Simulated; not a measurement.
Results of a calculation; reference values are marked as such.
Ionisation ladder of terbium, from Tb44+ to Tb64+. Each ion is in the ground configuration listed by NIST, and IE = E(next ion) - E(this ion), with E = 0 for the bare nucleus. Code: a radial shooting solver on a logarithmic mesh with Libxc functionals. Model: Dirac Kohn-Sham, relativistic LDA (MacDonald-Vosko exchange, VWN5 correlation), spin-unpolarised, spherical densities, finite nucleus; open shells fill j = l - 1/2 first; Fermi nuclear charge, rms radius 5.06 fm.

| species | configuration | E (hartree) | IE, Delta-SCF (eV) | -e(HOMO) (eV) | HOMO | <r> HOMO (bohr) | IE, NIST (eV) | kind | error (eV) |
|---|---|---|---|---|---|---|---|---|---|
| Tb44+ | [Ar] 3d3 | -10072.6739 | 3574.7 | 3515.5 | 3d3/2 | 0.195 | 3573 | theory | +1.7 |
| Tb45+ | [Ar] 3d2 | -9941.3053 | 3694.1 | 3634.2 | 3d3/2 | 0.193 | 3698 | theory | -3.9 |
| Tb46+ | [Ar] 3d1 | -9805.5496 | 3814.9 | 3754.3 | 3d3/2 | 0.191 | 3814 | theory | +0.9 |
| Tb47+ | [Ar] | -9665.3563 | 4140.1 | 4087.5 | 3p3/2 | 0.220 | 4139 | theory | +1.1 |
| Tb48+ | [Ne] 3s2 3p5 | -9513.2095 | 4245.9 | 4192.9 | 3p3/2 | 0.219 | 4242 | theory | +3.9 |
| Tb49+ | [Ne] 3s2 3p4 | -9357.1771 | 4352.1 | 4298.9 | 3p3/2 | 0.218 | 4355 | theory | -2.9 |
| Tb50+ | [Ne] 3s2 3p3 | -9197.2388 | 4458.9 | 4405.4 | 3p3/2 | 0.216 | 4460 | theory | -1.1 |
| Tb51+ | [Ne] 3s2 3p2 | -9033.3789 | 4767.1 | 4710.9 | 3p1/2 | 0.205 | 4760 | theory | +7.1 |
| Tb52+ | [Ne] 3s2 3p1 | -8858.1900 | 4879.5 | 4823.3 | 3p1/2 | 0.204 | 4877 | theory | +2.5 |
| Tb53+ | [Ne] 3s2 | -8678.8719 | 5112.2 | 5060.4 | 3s1/2 | 0.216 | 5103 | theory | +9.2 |
| Tb54+ | [Ne] 3s1 | -8491.0026 | 5212.3 | 5163.5 | 3s1/2 | 0.215 | 5217 | theory | -4.7 |
| Tb55+ | [Ne] | -8299.4558 | 11669.0 | 11524.2 | 2p3/2 | 0.0812 | 11673 | theory | -4.0 |
| Tb56+ | [He] 2s2 2p5 | -7870.6267 | 11960.1 | 11814.2 | 2p3/2 | 0.0806 | 11957 | theory | +3.1 |
| Tb57+ | [He] 2s2 2p4 | -7431.1006 | 12253.1 | 12106.3 | 2p3/2 | 0.0800 | 12272 | theory | -18.9 |
| Tb58+ | [He] 2s2 2p3 | -6980.8081 | 12547.5 | 12400.1 | 2p3/2 | 0.0795 | 12563 | theory | -15.5 |
| Tb59+ | [He] 2s2 2p2 | -6519.6945 | 13673.1 | 13512.0 | 2p1/2 | 0.0726 | 13658 | theory | +15.1 |
| Tb60+ | [He] 2s2 2p1 | -6017.2167 | 13995.0 | 13834.2 | 2p1/2 | 0.0721 | 14003 | theory | -8.0 |
| Tb61+ | [He] 2s2 | -5502.9082 | 14441.4 | 14312.2 | 2s1/2 | 0.0868 | 14434 | theory | +7.4 |
| Tb62+ | [He] 2s1 | -4972.1954 | 14687.1 | 14569.0 | 2s1/2 | 0.0864 | 14721.0 | theory | -33.9 |
| Tb63+ | [He] | -4432.4528 | 59750 | 59166 | 1s1/2 | 0.0215 | 59741.1 | theory | +8.8 |
| Tb64+ | 1s1 | -2236.6848 | 60863 | 60329 | 1s1/2 | 0.0213 | 61050 | theory | -186.8 |

Reference values: NIST Atomic Spectra Database (exp. = measured, semi-emp. = semi-empirical, theory = theoretical value adopted there). The ionisation energy per charge of the ion left behind rises most, in proportion, at Tb63+ ([He]), from 233.13 to 933.59 eV. Spin polarisation and multiplet splitting are left out, so open shells lie too high by an amount that depends on their filling.

Beside tabulated values, note that spin-unpolarised runs miss the spin-polarisation part of the exchange energy of open shells.

Run times: 21 timed runs behind this took 0.01 to 0.06 s of wall time each (median 0.04 s), on one thread (processor not recorded).
